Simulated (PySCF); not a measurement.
Computed structure and properties of [Sm(NCS)4]−

System: [Sm(NCS)4]− (singlet in the valence; each metal's 4f electrons, 5 of them, lie in its core potential, out of spins and levels); start: template (Td). Method: PySCF 2.14.0, RKS PBE0, Sm lcecp-1-SVP with ECP51, N def2-SVP, C def2-SVP, S def2-SVP; non-relativistic Hamiltonian with scalar-relativistic core potentials where named; density fitting; no spin-orbit coupling.

Input of the relaxation:

```python
mol = gto.M(atom='''
Sm     0.00000    -0.00000     0.00000
N      1.37320     1.37320     1.37320
C      2.06030     2.06030     2.06030
S      2.98980     2.98980     2.98980
N     -1.37320    -1.37320     1.37320
C     -2.06030    -2.06030     2.06030
S     -2.98980    -2.98980     2.98980
N      1.37320    -1.37320    -1.37320
C      2.06030    -2.06030    -2.06030
S      2.98980    -2.98980    -2.98980
N     -1.37320     1.37320    -1.37320
C     -2.06030     2.06030    -2.06030
S     -2.98980     2.98980    -2.98980''',
    basis={'Sm': 'lcecp-1-SVP', 'N': 'def2-SVP', 'C': 'def2-SVP', 'S': 'def2-SVP'},
    ecp={'Sm': 'lcecp-1-SVP'},
    charge=-1, spin=0)
mf = dft.RKS(mol, xc='PBE0')
mf.grids.atom_grid = (50, 194)  # f atoms: unpruned, at least (60, 302)
mf = mf.density_fit()  # fitting sets: Sm AutoAux, N def2-universal-JKFIT, C def2-universal-JKFIT, S def2-universal-JKFIT
mf.conv_tol = 1e-08; mf.max_cycle = 55
mf.kernel(dm0)  # dm0: converged density of the start geometry
# quasi-Newton relaxation in Cartesian coordinates to a largest gradient under 0.00045 Eh/bohr, steps kept in the point group
```

Run from Python with OMP_NUM_THREADS=4; the lines above give its settings. Where DIIS fails, smearing, a level shift and second-order steps follow.
It took 3.6 min on 4 threads of Intel(R) Xeon(R) Processor @ 2.50GHz (Skylake/Cascade Lake) (shared host), from the converged density of the start.

Course of the relaxation:

```csv
step,energy above end (eV),largest force component within the symmetry (eV/Å)
0,0.1461,0.647
1,0.0533,0.358
2,0.0023,0.107
3,0.0002,0.055
4,0.0000,0.003
```

Relaxed geometry (Td):

```xyz
13

Sm    0.0000    0.0000    0.0000
N     1.3303    1.3303    1.3303
C     2.0199    2.0199    2.0199
S     2.9418    2.9418    2.9418
N    -1.3303   -1.3303    1.3303
C    -2.0199   -2.0199    2.0199
S    -2.9418   -2.9418    2.9418
N     1.3303   -1.3303   -1.3303
C     2.0199   -2.0199   -2.0199
S     2.9418   -2.9418   -2.9418
N    -1.3303    1.3303   -1.3303
C    -2.0199    2.0199   -2.0199
S    -2.9418    2.9418   -2.9418
```

```tsv
contact	Å
Sm1–N2 (NCS)	2.304
Sm1–N5 (NCS)	2.304
Sm1–N8 (NCS)	2.304
Sm1–N11 (NCS)	2.304
```

On the finer grid (75, 302):

```json
{
  "HOMO": "-4.13 eV",
  "LUMO": "1.45 eV",
  "Dipole about the centre of mass": "0.00 D",
  "Set of Mulliken populations of Sm1 outside the core potential": "s 2.19, p 6.28, d 1.11, f 0.07",
  "D3(BJ) dispersion energy (not in the energies)": "-0.422 eV"
}
```

```csv
atom,Mulliken (e),Löwdin (e),spin (e)
Sm1,1.35,0.72,0.00
N2,-0.33,-0.24,0.00
C3,0.01,-0.11,0.00
S4,-0.27,-0.07,0.00
N5,-0.33,-0.24,0.00
C6,0.01,-0.11,0.00
S7,-0.27,-0.07,0.00
N8,-0.33,-0.24,0.00
C9,0.01,-0.11,0.00
S10,-0.27,-0.07,0.00
N11,-0.33,-0.24,0.00
C12,0.01,-0.11,0.00
S13,-0.27,-0.07,0.00
```

The 4f levels lie in the core potential and are missing. Their spin isn't counted.

On the grid (50, 194), as all that follows. Harmonic modes: a minimum within the noise of the softest modes; lowest 19 cm⁻¹ (negative: unstable), highest 2176 cm⁻¹, zero-point energy 1.146 eV.

Taking off one NCS (charge -1, singlet; the rest: singlet) in vacuum, both parts rigid, costs 4.26 eV; the small basis without counterpoise inflates it.

Rigid scan of NCS along the line from its metal, all other atoms held (where the atom bridges, its other bond changes as well):

distance to N2 (Å), energy (eV) and a bar:
```
     2.00      0.720 #########
     2.10      0.276 ###
     2.20      0.060 #
     2.30      0.000 
     2.40      0.046 #
     2.50      0.161 ##
     2.70      0.502 ######
     3.00      1.089 #############
     3.40      1.786 ######################
     3.90      2.431 ##############################
```

One start shape was tried, so this needn't be the lowest isomer.

An lcecp potential fixes the number of 4f electrons, so in runs with it no electron can move into or out of that shell.
